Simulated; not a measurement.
The numbers below are computed, except where a source is named.
Numerical settings for the einsteinium ion Es+, [Rn] 5f11 7s1. Code: a radial shooting solver on a logarithmic mesh with Libxc functionals. Model: Dirac Kohn-Sham, PBE, spin-unpolarised, spherical densities, finite nucleus; open shells are shared between the two j in proportion to 2j + 1; Fermi nuclear charge, rms radius 5.85 fm (estimated from 0.836 A^(1/3) + 0.57 fm). The defaults (mesh step 0.008 in ln r, mesh end at 40 bohr or more with all orbitals vanishing there, Anderson mixing 0.5 over 9 steps, residual threshold near 1e-9 with the energy settled to 1e-9 hartree or 1e-11 of itself, here a cap of 75 iterations) give E = -33969.345 hartree and 7s1/2 at -9.454 eV in 16 iterations. Run on one thread of a shared host, so times are rough (Arm Neoverse N1): 0.27 s of CPU time, 0.27 s wall, 16 iterations on 2398 mesh points. Changes against that run (0 stands for a change within the tolerance of the run):

setting                    iterations         converged  E (mhartree)  e(7s1/2) (meV)  CPU (s)
mesh step in ln r 0.05             16               yes        +0.528         +0.0226     0.07
mesh step in ln r 0.08              2                no      diverged               -     0.02
mesh step in ln r 0.005            16               yes             0               0     0.42
mesh end (bohr) 2                  13  level above zero      +1.8e+04       +1.88e+05     0.17
mesh end (bohr) 400                16               yes             0               0     0.27
residual threshold 0.001           10               yes             0        -0.00951     0.21
residual threshold 1e-13           26               yes             0               0     0.35
mixing 1.5                         16               yes             0               0     0.29
linear mixing, mixing 1            75                no     +6.62e+05        -8.6e+05      4.3
linear mixing, mixing 0.2          75                no             0               0     0.89
mixing history 20                  19               yes             0               0     0.31
iteration cap 5                     5                no         +44.3            +203     0.11

Settled on a wrong energy, with an occupied level pushed above zero by the early mesh end: mesh end (bohr) 2 (+18 hartree). Apart from these: no run marked as converged misses the energy by more than 1 mhartree. A mesh that ends early acts as a hard wall.
